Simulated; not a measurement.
Reactions of C2H8GeO2Si, SMILES `O[SiH](O)C=[CH][GeH3]`.

Computed with an electronic-structure code on PBE0-D4/def2-TZVP structures; ΔE is electronic, products minus reactants. CCSD(T)/CBS is the MP2 limit (def2-TZVPP, def2-QZVPP) plus CCSD(T) − MP2 in def2-TZVPP, frozen cores. This one scheme is used for every species. Double bonds are as drawn, so ΔE can hold a change between cis and trans. For Ge outer-core shells are correlated without core-valence functions, which leaves a few kJ/mol of doubt a bond. Scalar relativity is left out up to krypton. Each species was taken in one conformer, which may not be the lowest.

(1) Order these by ΔE at CCSD(T)/CBS, lowest first. (Estimate.)
A. `O[SiH](O)/C=[CH]\[GeH3]` + `BNC=C` → `B[N]([GeH3])C=C` + `C=C[SiH](O)O`
B. `O[SiH](O)/C=[CH]\[GeH3]` + `OC(O)=S` → `OC(=S)[O][GeH3]` + `C=C[SiH](O)O`
C. `O[SiH](O)/C=[CH]\[GeH3]` + `F[SiH]1CO1` → `F[Si]1([GeH3])CO1` + `C=C[SiH](O)O`
D. `O[SiH](O)/C=[CH]\[GeH3]` + `O[SiH](O)S` → `O[SiH](O)S[SiH](O)O` + `C=[CH][GeH3]`
E. `O[SiH](O)/C=[CH]\[GeH3]` + `[NH2][GeH2][OH]` → `[OH][GeH2][NH][SiH](O)O` + `C=[CH][GeH3]`
F. `O[SiH](O)/C=[CH]\[GeH3]` + `O[Si](F)(F)F` → `O[SiH](O)O[Si](F)(F)F` + `C=[CH][GeH3]`
G. `O[SiH](O)/C=[CH]\[GeH3]` + `SS` → `S[S][GeH3]` + `C=C[SiH](O)O`

Largest T1 diagnostic: 0.016, for `OC(O)=S`.

Results:

(1) F (-138.7 kJ/mol), E (-100.8 kJ/mol), D (-83.6 kJ/mol), G (-65.7 kJ/mol), B (-52.3 kJ/mol), C (-37.2 kJ/mol), A (-20.6 kJ/mol).

Wall-clock times of runs on species here: PBE0-D4/def2-TZVP vibrational analysis (11 runs), 11 s to 3.4 min each. They ran on 2 to 4 threads of various AMD EPYC, Arm Neoverse and Intel Xeon processors (where recorded), plus one NVIDIA H100 GPU for one of the runs. Some shared hosts and GPUs; development build.
